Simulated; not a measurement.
Reactions of `[SiH3][GeH2][CH2]S`.

Gas-phase electronic energies from the program, PBE0-D4/def2-TZVP geometries. CCSD(T)/CBS is the MP2 limit (def2-TZVPP, def2-QZVPP) plus CCSD(T) − MP2 in def2-TZVPP, frozen cores. This one scheme is used for every species. DFT in def2-TZVPP. Elements past krypton have def2 core potentials. For Ge, Sb outer-core shells are correlated without core-valence functions, which leaves a few kJ/mol of doubt a bond. Scalar relativity is left out up to krypton. Each species was taken in one conformer, which may not be the lowest.

```
                                                                           reaction  CCSD(T)/CBS(def2) (kJ/mol)
                          `[SiH3][GeH2][CH2]S` + `BC` → `C[BH][GeH2][SiH3]` + CH₃SH                         -16
            `[SiH3][GeH2][CH2]S` + `SS[SiH2]Cl` → `[SiH3][GeH2][Cl]` + `SC[SiH2]SS`                          22
              `[SiH3][GeH2][CH2]S` + `CB(C)F` → `CB(F)[SiH3]` + `[CH3][GeH2][CH2]S`                          66
`[SiH3][GeH2][CH2]S` + `[CH3][SbH][CH3]` → `[CH3][SbH][SiH3]` + `[CH3][GeH2][CH2]S`                           ?
        `[SiH3][GeH2][CH2]S` + `NC([SiH3])S` → `NC([SiH3])S[SiH3]` + `S[CH2][GeH3]`                         -39
    `[SiH3][GeH2][CH2]S` + `[CH3][GeH2][GeH3]` → `[SiH3][GeH2][GeH2][GeH3]` + `CCS`                         -32
                `[SiH3][GeH2][CH2]S` + `N=C(O)F` → `N=C(F)O[SiH3]` + `S[CH2][GeH3]`                           ?
```

(1) Fill in the missing values. (Best estimate.)

Largest T1 diagnostic: 0.013, for `N=C(F)O[SiH3]`.

Answers

(1) Computed: `[SiH3][GeH2][CH2]S` + `[CH3][SbH][CH3]` → `[CH3][SbH][SiH3]` + `[CH3][GeH2][CH2]S`: -26.1 kJ/mol; `[SiH3][GeH2][CH2]S` + `N=C(O)F` → `N=C(F)O[SiH3]` + `S[CH2][GeH3]`: -45.2 kJ/mol.

Wall-clock times of runs on species here (6 to 14 atoms): PBE0-D4/def2-TZVPP single point (20 runs), 0.35 to 8 s each on 2 to 4 threads, plus one NVIDIA H100 GPU for 2 of the runs; PBE0-D4/def2-TZVP vibrational analysis (15 runs), 7.5 s to 4.1 min each on 2 to 4 threads, plus one NVIDIA H100 GPU for one of the runs. They ran on various AMD EPYC, Arm Neoverse and Intel Xeon processors (where recorded). Some hosts and some GPUs were shared, so the times are rough. The program was a development build.
